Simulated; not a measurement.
Cu(CO)(CN) (CuC2NO), relaxed as a singlet with RKS PBE0-D4/def2-SVP, starting from the GFN2-xTB geometry. Force threshold 0.02 eV/Å.

Start:

```xyz
5

Cu   -0.0511    0.0290    0.0103
C    -0.5285    1.4441    0.9973
O    -0.8138    2.3423    1.6270
C     0.5222   -1.4553   -1.0056
N     0.8713   -2.3602   -1.6290
```

(1) Estimate the energy that the relaxation releases and the steps that it takes.

(2) Does the start keep its bonding?

(3) Predict the relaxed structure.

Results:

(1) 0.7 kcal/mol, in 4 steps; 5 s on 4 threads of AMD EPYC 7B13 on a shared host. No frequencies were taken in this run, so the end may be a saddle point.

(2) By distances, no bond broke or formed. The bond that changes most is Cu1–C2, from 1.79 to 1.84 Å (atoms count from 1).

(3) 
```tsv
atom	x (Å)	y (Å)	z (Å)
Cu1	-0.0189	0.0142	0.0065
C2	-0.5338	1.4667	1.0134
O3	-0.8354	2.3575	1.6340
C4	0.5248	-1.4611	-1.0102
N5	0.8633	-2.3774	-1.6436
```
Bond lengths: 2 × C–Cu 1.84 to 1.87 Å; 1 × C–O 1.13 Å; 1 × C–N 1.16 Å.
